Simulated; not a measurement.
Reactions of `[SiH3]C1[SiH2][Te]1`.

Isolated molecules relaxed with PBE0-D4/def2-TZVP; ΔE leaves out vibrations. CBS: MP2 limit from def2 TZ/QZ plus the TZ coupled-cluster correction, frozen cores. This one scheme is used for every species, atoms too. No spin–orbit coupling; open shells (•) take unrestricted orbitals. Spin–orbit coupling would lower the free atoms: a little for C, Si; strongly for Te. Elements past krypton have def2 core potentials. For Se, Te outer-core shells are correlated without core-valence functions, so the limit isn't a true one: a few kJ/mol of doubt a bond, and 10 to 20 or more in all where bonds break to atoms. Scalar relativity is left out up to krypton. Each species was taken in one conformer, which may not be the lowest. Close contacts that the SMILES don't draw, and that count in the energies: H···Al 2.00 Å in `C[SiH]([AlH2])N[SiH3]`.

```
                                                                             reaction  HF/CBS(def2) (kcal/mol)  MP2/CBS(def2) (kcal/mol)  CCSD(T)/CBS(def2) (kcal/mol)
                                   `[SiH3]C1[SiH2][Te]1` → `C1[SiH2][Te]1` + `[SiH2]`                     54.6                      67.2                          61.3
                                  `[SiH3]C1[SiH2][Te]1` + H₂ → `C1[SiH2][Te]1` + SiH₄                     -7.9                       2.6                           0.1
          `[SiH3]C1[SiH2][Te]1` + `C=C=C(O)Cl` → `C=C=C(Cl)O[SiH3]` + `C1[SiH2][Te]1`                    -20.5                     -15.0                         -15.3
                                `[SiH3]C1[SiH2][Te]1` + H–F → `FC1[SiH2][Te]1` + SiH₄                     26.4                      36.9                          32.6
                                      `[SiH3]C1[SiH2][Te]1` → C• + 6 H• + 2 Si• + Te•                    541.1                     751.0                         746.2
       `[SiH3]C1[SiH2][Te]1` + `[SiH3]C[SeH]` → `[SiH3]C[Se][SiH3]` + `C1[SiH2][Te]1`                    -10.3                      -9.2                          -9.3
                  `[SiH3]C1[SiH2][Te]1` + `SC1CO1` → `[SiH3]SC1CO1` + `C1[SiH2][Te]1`                    -11.0                      -9.1                          -9.1
`[SiH3]C1[SiH2][Te]1` + `C[SiH](N)[AlH2]` → `C[SiH]([AlH2])N[SiH3]` + `C1[SiH2][Te]1`                    -12.6                     -12.3                         -13.0
          `[SiH3]C1[SiH2][Te]1` + `OBN[SiH3]` → `OBN([SiH3])[SiH3]` + `C1[SiH2][Te]1`                     -9.1                      -6.2                          -6.8
```

Largest T1 diagnostic: 0.014, for `[SiH2]`.

Wall-clock times of runs on species here (2 to 15 atoms): PBE0-D4/def2-TZVP relaxation (17 runs), 0.15 s to 2.2 min each on 2 to 4 threads, plus one NVIDIA H100 GPU for one of the runs; PBE0-D4/def2-TZVP vibrational analysis (11 runs), 0.15 s to 3 min each on 2 to 4 threads. They ran on various AMD EPYC, Arm Neoverse and Intel Xeon processors (where recorded). Some hosts and some GPUs were shared, and the program was a development build.
